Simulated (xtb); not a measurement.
C₂H₄N (SMILES C1C[N]1), doublet, from a rough starting geometry; xtb 6.7.1 with GFN2-xTB.

Here is a job for xtb.
```
$ xtb mol.xyz --gfn 2 --uhf 1 --opt vtight --json

# file mol.xyz
7

C      0.00008710    -0.02332600     0.75711204
N     -0.01722845     1.30888359     0.00887482
C      0.02548029    -0.06061591    -0.68534617
H     -0.87757563    -0.24587231     1.33777820
H     -0.91904722    -0.23698535    -1.27270027
H      0.91855281    -0.32956365     1.28554708
H      0.89122944    -0.32355331    -1.27287900
```

Q: Predict the main parts of the log of this xtb run.

A: 
```
   ID    Z sym.   atoms
    1    6 C      1, 3
    2    7 N      2
    3    1 H      4-7

           -------------------------------------------------
          |                Calculation Setup                |
           -------------------------------------------------

           -------------------------------------------------
          |                 G F N 2 - x T B                 |
           -------------------------------------------------

          ...................................................
          :                      SETUP                      :
          :.................................................:
          :  # basis functions                  16          :
          :  # atomic orbitals                  16          :
          :  # shells                           10          :
          :  # electrons                        17          :
          :  max. iterations                   250          :
          :  Hamiltonian                  GFN2-xTB          :
          :  restarted?                      false          :
          :  GBSA solvation                  false          :
          :  PC potential                    false          :
          :  electronic temp.          300.0000000     K    :
          :  accuracy                    1.0000000          :
          :  -> integral cutoff          0.2500000E+02      :
          :  -> integral neglect         0.1000000E-07      :
          :  -> SCF convergence          0.1000000E-05 Eh   :
          :  -> wf. convergence          0.1000000E-03 e    :
          :  Broyden damping             0.4000000          :
          :  net charge                          0          :
          :  unpaired electrons                  1          :
          ...................................................

 iter      E             dE          RMSdq      gap      omega  full diag
   1     -9.1998607 -0.919986E+01  0.345E+00    6.53       0.0  T
   2     -9.2052879 -0.542712E-02  0.200E+00    7.04       1.0  T
   3     -9.2055188 -0.230970E-03  0.471E-01    7.19       1.0  T
   4     -9.2058962 -0.377414E-03  0.136E-01    7.33       1.0  T
   5     -9.2059552 -0.589692E-04  0.474E-02    7.30       1.0  T
   6     -9.2059557 -0.453857E-06  0.144E-02    7.30       2.6  T
   7     -9.2059560 -0.347145E-06  0.331E-03    7.30      11.4  T
   8     -9.2059560 -0.194626E-07  0.102E-03    7.30      37.1  T
   9     -9.2059560 -0.398547E-09  0.550E-05    7.30     686.8  T
  10     -9.2059560 -0.170886E-11  0.245E-05    7.30    1544.6  T

   *** convergence criteria satisfied after 10 iterations ***

         :::::::::::::::::::::::::::::::::::::::::::::::::::::
         ::                     SUMMARY                     ::
         :::::::::::::::::::::::::::::::::::::::::::::::::::::
         :: total energy              -9.105025290392 Eh    ::
         :: gradient norm              0.125611223090 Eh/a0 ::
         :: HOMO-LUMO gap              7.299241840199 eV    ::
         ::.................................................::
         :: SCC energy                -9.205955883846 Eh    ::
         :: -> isotropic ES            0.008300934665 Eh    ::
         :: -> anisotropic ES          0.001858034466 Eh    ::
         :: -> anisotropic XC          0.012023295998 Eh    ::
         :: -> dispersion             -0.002096064435 Eh    ::
         :: repulsion energy           0.100930593454 Eh    ::
         :: add. restraining           0.000000000000 Eh    ::
         :: total charge              -0.000000000000 e     ::
         :::::::::::::::::::::::::::::::::::::::::::::::::::::

      -----------------------------------------------------------
     |                   =====================                   |
     |                        A N C O P T                        |
     |                   =====================                   |
     |               Approximate Normal Coordinate               |
[...]
 * total energy  :    -9.1050253 Eh     change       -0.4138911E-12 Eh
 * total energy  :    -9.1198886 Eh     change       -0.1486330E-01 Eh
 * total energy  :    -9.1226228 Eh     change       -0.2734178E-02 Eh
 * total energy  :    -9.1230368 Eh     change       -0.4140493E-03 Eh
 * total energy  :    -9.1230529 Eh     change       -0.1611318E-04 Eh
 * total energy  :    -9.1230551 Eh     change       -0.2167528E-05 Eh
 * total energy  :    -9.1230557 Eh     change       -0.5581364E-06 Eh
 * total energy  :    -9.1230557 Eh     change       -0.2476218E-07 Eh
   *** GEOMETRY OPTIMIZATION CONVERGED AFTER 8 ITERATIONS ***
         :: total energy              -9.123055682414 Eh    ::
[...]
           -------------------------------------------------

    * Orbital Energies and Occupations

         #    Occupation            Energy/Eh            Energy/eV
      -------------------------------------------------------------
         1        2.0000           -0.6769440             -18.4206
         2        2.0000           -0.5921726             -16.1138
         3        2.0000           -0.5708919             -15.5348
         4        2.0000           -0.5498121             -14.9611
         5        2.0000           -0.4925767             -13.4037
         6        2.0000           -0.4703616             -12.7992
         7        2.0000           -0.4660247             -12.6812
         8        2.0000           -0.4040344             -10.9943
         9        1.0000           -0.3706602             -10.0862 (HOMO)
        10                         -0.0636552              -1.7321 (LUMO)
        11                          0.1098408               2.9889
        12                          0.1293016               3.5185
        13                          0.1693142               4.6073
        14                          0.2016054               5.4860
        15                          0.3192987               8.6886
        16                          0.3218761               8.7587
      -------------------------------------------------------------
                  HL-Gap            0.3070050 Eh            8.3540 eV
             Fermi-level           -0.3022525 Eh           -8.2247 eV

     #   Z          covCN         q      C6AA      α(0)
     1   6 C        3.737     0.009    20.502     6.461
     2   7 N        1.818    -0.233    26.949     7.692
     3   6 C        3.737     0.009    20.502     6.461
     4   1 H        0.925     0.054     2.275     2.359
     5   1 H        0.925     0.054     2.275     2.359
     6   1 H        0.925     0.054     2.275     2.359
     7   1 H        0.925     0.054     2.275     2.359

 Mol. C6AA /au·bohr⁶  :        410.193723
 Mol. C8AA /au·bohr⁸  :       8827.519582
 Mol. α(0) /au        :         30.048761

Wiberg/Mayer (AO) data.
largest (>0.10) Wiberg bond orders for each atom

 ---------------------------------------------------------------------------
     #   Z sym  total        # sym  WBO       # sym  WBO       # sym  WBO
 ---------------------------------------------------------------------------
     1   6 C    3.937 --     2 N    1.072     3 C    0.981     4 H    0.938
                             6 H    0.938
     2   7 N    2.287 --     1 C    1.072     3 C    1.072
     3   6 C    3.937 --     2 N    1.072     1 C    0.981     5 H    0.938
                             7 H    0.938
     4   1 H    0.996 --     1 C    0.938
     5   1 H    0.996 --     3 C    0.938
     6   1 H    0.996 --     1 C    0.938
     7   1 H    0.996 --     3 C    0.938
 ---------------------------------------------------------------------------

Topologies differ in total number of bonds
Writing topology from bond orders to xtbtopo.mol

molecular dipole:
                 x           y           z       tot (Debye)
 q only:       -0.016      -0.629       0.002
   full:       -0.025      -0.971       0.003       2.470
molecular quadrupole (traceless):
                xx          xy          yy          xz          yz          zz
 q only:        0.537      -0.071      -2.078       0.010      -0.032       1.541
  q+dip:        2.582      -0.192      -4.702      -0.006      -0.045       2.120
   full:        2.429      -0.187      -4.656      -0.003      -0.045       2.227

optimized geometry written to: xtbopt.xyz

           -------------------------------------------------
          | TOTAL ENERGY               -9.123055682414 Eh   |
          | GRADIENT NORM               0.000044994843 Eh/α |
          | HOMO-LUMO GAP               8.354030386350 eV   |
           -------------------------------------------------

normal termination of xtb
```
